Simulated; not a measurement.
Values are calculated unless marked as measured or tabulated.
All-electron atom: Bk83+ in [Ne] 3s2 3p2.

Level of theory: Dirac Kohn-Sham, LB94 model potential, spin-unpolarised, spherical densities, finite nucleus; open shells fill j = l - 1/2 first; Fermi nuclear charge, rms radius 5.82 fm (estimated from 0.836 A^(1/3) + 0.57 fm) (a radial shooting solver on a logarithmic mesh with Libxc functionals).

Energy parts (hartree):
| part | energy |
|---|---|
| kinetic | 30599.9212 |
| electron-nucleus | -54593.5548 |
| Hartree | 1634.8792 |
(The LB94 potential has no energy functional, so no total or exchange-correlation energy is given.)

Orbitals (lengths in bohr, moments of r in powers of bohr; r(max) is where P^2 peaks; r(90%) holds 90 % of the orbital's charge):
| orbital | occ. | eigenvalue (hartree) | <r^2> | r(max) | r(90%) |
|---|---|---|---|---|---|
| 1s1/2 | 2 | -5159.621 | 0.0002241 | 0.007354 | 0.0234 |
| 2s1/2 | 2 | -1219.410 | 0.003205 | 0.04446 | 0.0816 |
| 2p1/2 | 2 | -1193.571 | 0.002169 | 0.03112 | 0.0702 |
| 2p3/2 | 4 | -1004.741 | 0.003269 | 0.04062 | 0.0841 |
| 3s1/2 | 2 | -492.2930 | 0.01859 | 0.1213 | 0.187 |
| 3p1/2 | 2 | -482.9501 | 0.01627 | 0.1111 | 0.178 |
| 3p3/2 | 0 | -431.1702 | 0.02080 | 0.1278 | 0.199 |

The highest occupied level is 3p1/2 at -13141.7 eV. For comparison, the ionisation energy in NIST's Atomic Spectra Database is 13090 eV (theoretical). In exact Kohn-Sham theory the highest level is minus the ionisation energy, but local and semilocal functionals leave it too shallow, through self-interaction and a potential that decays too fast; potentials with the right tail come closer. The electron density at the nucleus is 9.422e+06 e/bohr^3. The density falls to 0.001 e/bohr^3 at r = 0.40 bohr.

Beside tabulated values, note that spin-unpolarised runs miss the spin-polarisation part of the exchange energy of open shells.

Cost: the calculation behind this needed 0.07 s on one thread (processor not recorded).
